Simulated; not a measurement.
Reactions of C₃H₅NO, SMILES `NCC=C=O`.

Gas-phase electronic energies from the program, PBE0-D4/def2-TZVP geometries. CBS: MP2 limit from def2 TZ/QZ plus the TZ coupled-cluster correction, frozen cores. This one scheme is used for every species. DFT in def2-TZVPP. Elements past krypton have def2 core potentials. For Te outer-core shells are correlated without core-valence functions, which leaves a few kJ/mol of doubt a bond. Each species was taken in one conformer, which may not be the lowest.

```json
{"reaction": "`NCC=C=O` → `N=CC1CO1`", "ωB97M-V (kcal/mol)": "16.4", "ωB97X-V (kcal/mol)": "14.4"}
{"reaction": "`NCC=C=O` + H₂Te → `O=C=C[TeH]` + CH₃NH₂", "ωB97M-V (kcal/mol)": "-3.5", "ωB97X-V (kcal/mol)": "-3.4"}
{"reaction": "`NCC=C=O` + `OCF` → `NCOCF` + `C=C=O`", "ωB97M-V (kcal/mol)": "-0.5", "ωB97X-V (kcal/mol)": "-0.9"}
{"reaction": "`NCC=C=O` + `CCS` → `CCSCN` + `C=C=O`", "ωB97M-V (kcal/mol)": "-2.6", "ωB97X-V (kcal/mol)": "-2.3"}
```

Question: Give the CCSD(T)/CBS values in the same order. (An estimate is asked.)

Answer: Computed: 15.4, -4.7, 1.0, -2.1 kcal/mol.

Largest T1 diagnostic: 0.016, for `C=C=O`.

Wall-clock times of runs on species here (3 to 14 atoms): PBE0-D4/def2-TZVPP single point (10 runs), 0.25 to 3.8 s each; PBE0-D4/def2-TZVP vibrational analysis (8 runs), 1.5 s to 2.8 min each. They ran on 2 to 4 threads of various AMD EPYC, Arm Neoverse and Intel Xeon processors (where recorded). Some hosts were shared, and the program was a development build.
